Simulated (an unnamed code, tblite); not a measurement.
Tin-oxo cages: gap (eV) at several levels, gas phase, relaxed structures; the unnamed code, xTB through tblite. Core potentials for Sn in the def2 sets, no spin–orbit coupling. The structures are stationary points that may keep the symmetry of their start.

| species | state | geometry | GFN1-xTB | GFN2-xTB | PBE-D4/def2-SVP | r2SCAN-D4/def2-SVP | PBE0-D4/def2-SVP |
| --- | --- | --- | --- | --- | --- | --- | --- |
| [(RSn)12O14(OH)6]2+, R = Cl | singlet | r2SCAN-D4/def2-SVP | 1.70 | 1.26 | 2.55 | 3.03 | 4.73 |
| [(RSn)12O14(OH)6]2+, R = H | singlet | r2SCAN-D4/def2-SVP | 3.18 | 2.75 | 4.04 | 4.56 | 6.23 |
| [(RSn)12O14(OH)6]2+, R = F | singlet | r2SCAN-D4/def2-SVP | 1.66 | 1.80 | 2.99 | 3.60 | 5.58 |
| [(RSn)12O14(OH)6]2+, R = Me | singlet | PBE-D4/def2-SVP | 2.74 | 2.32 | 3.54 | 4.00 | 5.59 |
| [(RSn)12O14(OH)6]2+, R = Et | singlet | r2SCAN-D4/def2-SVP | 2.73 | 2.27 | 3.39 | 3.82 | 5.39 |

Over the 5 species that have every level, the mean is 2.40 at GFN1-xTB, 2.08 at GFN2-xTB, 3.30 at PBE-D4/def2-SVP, 3.80 at r2SCAN-D4/def2-SVP, 5.51 at PBE0-D4/def2-SVP. Orbital gaps grow with the share of exact exchange and aren't one observable across functionals.

84 runs behind this (inputs of 50 to 122 atoms), on 1 to 11 threads of AMD EPYC 7R13, plus one NVIDIA H100 GPU for 44 of the runs. The unnamed code was a development build.
